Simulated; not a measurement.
Species: I4+. Configuration: [Kr] 4d10 5s2 5p1 (the NIST ground configuration). Calculated with a radial shooting solver on a logarithmic mesh with Libxc functionals: scalar-relativistic Kohn-Sham, r2SCAN, spin-unpolarised, spherical densities, finite nucleus; meta-GGA in the generalised Kohn-Sham scheme; Fermi nuclear charge, rms radius 4.75 fm.

Local quantities along the radius. ELF = 1/(1 + alpha^2) is the electron localisation function; alpha = (tau - tau_W)/tau_unif compares the Pauli kinetic energy density with that of the uniform gas. tau is taken from the large components.

```
   r/bohr * ELF (the largest magnitude, 0.999, reaches the edge; | marks zero)
 0.001479 |                                                      *
 0.001988 |                                                      *
 0.002694 |                                                      *
 0.003622 |                                                      *
 0.004909 |                                                      *
   0.0066 |                                                      *
 0.008874 |                                                      *
  0.01203 |                                                     *
  0.01617 |                                                    *
  0.02191 |                                             *
  0.02946 |                            *
  0.03961 |                 *
  0.05368 |                        *
  0.07218 |                                      *
  0.09782 |                                       *
   0.1315 |                      *
   0.1768 |                    *
   0.2396 |                                      *
   0.3222 |                                       *
   0.4366 |            *
   0.5871 |                         *
   0.7893 |                                         *
     1.07 |                              *
    1.438 |              *
    1.949 |                       *
    2.621 |                             *
    3.523 |     *
    4.775 *
```

On this mesh the ELF has minima near r = 0.040, 0.15, 0.50, 1.4 bohr, which separate the shells, and maxima near 0.084 (0.75), 0.28 (0.76), 0.79 (0.77), 2.3 (0.56).

The run behind this took 0.14 s (wall time) on one thread (processor not recorded).
